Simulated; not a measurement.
Neutral bohrium, configuration [Rn] 5f14 6d5 7s1 7p1 (not the ground configuration). Calculated with a radial shooting solver on a logarithmic mesh with Libxc functionals: Dirac Kohn-Sham, PBE, spin-unpolarised, spherical densities, point nucleus; open shells are shared between the two j in proportion to 2j + 1.

Unscreened Slater integrals over Kohn-Sham orbitals (cm^-1). Large and small components are both included.

F0(7p3/2,7p3/2): 39719
F2(7p3/2,7p3/2): 20731
F0(7p3/2,7p1/2): 44998
G2(7p3/2,7p1/2): 20475
F0(7p3/2,6d5/2): 49782
F2(7p3/2,6d5/2): 15972
G1(7p3/2,6d5/2): 9583.0
G3(7p3/2,6d5/2): 6853.0
F0(7p3/2,6d3/2): 50287
F2(7p3/2,6d3/2): 14719
G1(7p3/2,6d3/2): 7230.4
G3(7p3/2,6d3/2): 5459.9
F0(7p1/2,7p1/2): 53802
F0(7p1/2,6d5/2): 63862
G3(7p1/2,6d5/2): 15680
F0(7p1/2,6d3/2): 64995
G1(7p1/2,6d3/2): 19939
F0(6d5/2,6d5/2): 89420
F2(6d5/2,6d5/2): 46003
F4(6d5/2,6d5/2): 30163
F0(6d5/2,6d3/2): 93126
F2(6d5/2,6d3/2): 47909
G2(6d5/2,6d3/2): 47677
G4(6d5/2,6d3/2): 31355
F0(6d3/2,6d3/2): 97344
F2(6d3/2,6d3/2): 50505

Time and hardware: the calculation behind this took 0.28 s on one thread (processor not recorded).
